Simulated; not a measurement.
Consider the formal exchange of groups at the Si–Cl bond: `O[Si](O)(F)Cl` + `CC[SiH2]F` → `O[Si](O)(F)[SiH2]F` + `CCCl`.

Program: an electronic-structure code. Geometries: PBE0-D4/def2-TZVP. ΔE: electronic, gas phase. CCSD(T)/CBS is the MP2 limit (def2-TZVPP, def2-QZVPP) plus CCSD(T) − MP2 in def2-TZVPP, frozen cores. This one scheme is used for every species. One conformer a species, not always the lowest.

| species | CCSD(T)/CBS(def2) energy (Eh) |
| --- | --- |
| `O[Si](O)(F)Cl` | -1000.44093 |
| `CC[SiH2]F` | -469.26003 |
| `O[Si](O)(F)[SiH2]F` | -930.73725 |
| `CCCl` | -538.89655 |

Task: Work out ΔE.

Result: ΔE = (-930.73725) + (-538.89655) − (-1000.44093) − (-469.26003) = 0.06716 Eh = +1.83 eV.

Largest T1 diagnostic among the species: 0.012.

From PBE to PBE0 (25 % exact exchange), in def2-TZVPP and without D4, ΔE moves by +0.12 eV.

Wall times of runs on species here: PBE0-D4/def2-TZVP vibrational analysis (3 runs), 66 s to 4.1 min each. They ran on 2 to 4 threads of various AMD EPYC and Arm Neoverse processors, plus one NVIDIA H100 GPU for one of the runs. Shared hosts and GPUs; development build.
